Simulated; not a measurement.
Reactions of CH₃ClO₃W (`C[O][W](=[O])(=[O])[Cl]`).

Calculated with an electronic-structure code (gas phase, PBE0-D4/def2-TZVP geometries, no zero-point term in ΔE). CCSD(T)/CBS adds triple-zeta CCSD(T) − MP2 to the extrapolated MP2 energy (def2 sets, frozen cores). This one scheme is used for every species. Double bonds are as drawn, so ΔE can hold a change between cis and trans. Triplets are unrestricted, without spin–orbit coupling. Elements past krypton have def2 core potentials. For Ga, V, W outer-core shells are correlated without core-valence functions, which leaves a few kJ/mol of doubt a bond. Scalar relativity is left out up to krypton. One conformer a species, not always the lowest.

```
                                                                                                                 reaction  HF/CBS(def2) (kJ/mol)  CCSD/CBS(def2) (kJ/mol)
                                                `C[O][W](=[O])(=[O])[Cl]` → `[CH2]` (triplet) + `[O]=[W](=[O])([OH])[Cl]`                    258                      381
                                                      `C[O][W](=[O])(=[O])[Cl]` + HCl → `[O]=[W](=[O])([Cl])[Cl]` + CH₃OH                      0                       -6
                                          `C[O][W](=[O])(=[O])[Cl]` + `C/N=C/Cl` → `[O]=[W](=[O])([Cl])[Cl]` + `C/N=C/OC`                    -49                      -49
                             `C[O][W](=[O])(=[O])[Cl]` + `[CH3][GaH][Cl]` → `C[CH2][GaH][Cl]` + `[O]=[W](=[O])([OH])[Cl]`                    -15                      -31
                                                         `C[O][W](=[O])(=[O])[Cl]` + H–F → `C[O][W](=[O])(=[O])[F]` + HCl                     -9                        5
`C[O][W](=[O])(=[O])[Cl]` + `C[N](C)[V](=[NH])([NH2])[NH2]` → `C[O][W](=[O])(=[O])[N](C)C` + `[NH]=[V]([NH2])([NH2])[Cl]`                    -45                      -35
                          `C[O][W](=[O])(=[O])[Cl]` + `O[SiH](F)[SiH2]F` → `C[O][W](=[O])(=[O])[F]` + `O[SiH](F)[SiH2]Cl`                     33                       31
                                                       `C[O][W](=[O])(=[O])[Cl]` + H–F → `[O]=[W](=[O])([F])[Cl]` + CH₃OH                     -9                        1
                                               `C[O][W](=[O])(=[O])[Cl]` + `NC#CO` → `[O]=[W](=[O])([OH])[Cl]` + `COC#CN`                      0                       -1
                      `C[O][W](=[O])(=[O])[Cl]` + `C[O][Ga]([OH])[SH]` → `C[O][W](=[O])(=[O])[O]C` + `[OH][Ga]([SH])[Cl]`                    -62                      -47
```

Problem. Give the CCSD(T)/CBS values in the same order. (An estimate is asked.)

Solution. The calculation gave: 392, -8, -51, -31, 9, -31, 32, 3, -1, -43 kJ/mol.

Largest T1 diagnostic: 0.031, for `[NH]=[V]([NH2])([NH2])[Cl]`, so its coupled-cluster energy is less sure.

Wall-clock times of runs on species here (2 to 18 atoms): PBE0-D4/def2-TZVP relaxation (23 runs), 0.65 s to 1.9 min each on 2 to 4 threads, plus one NVIDIA H100 GPU for 4 of the runs; PBE0-D4/def2-TZVP vibrational analysis (19 runs), 1.2 s to 2.9 min each on 2 to 4 threads, plus one NVIDIA H100 GPU for one of the runs. They ran on various AMD EPYC, Arm Neoverse and Intel Xeon processors (where recorded). Some hosts and some GPUs were shared, so the times are rough. The program was a development build.
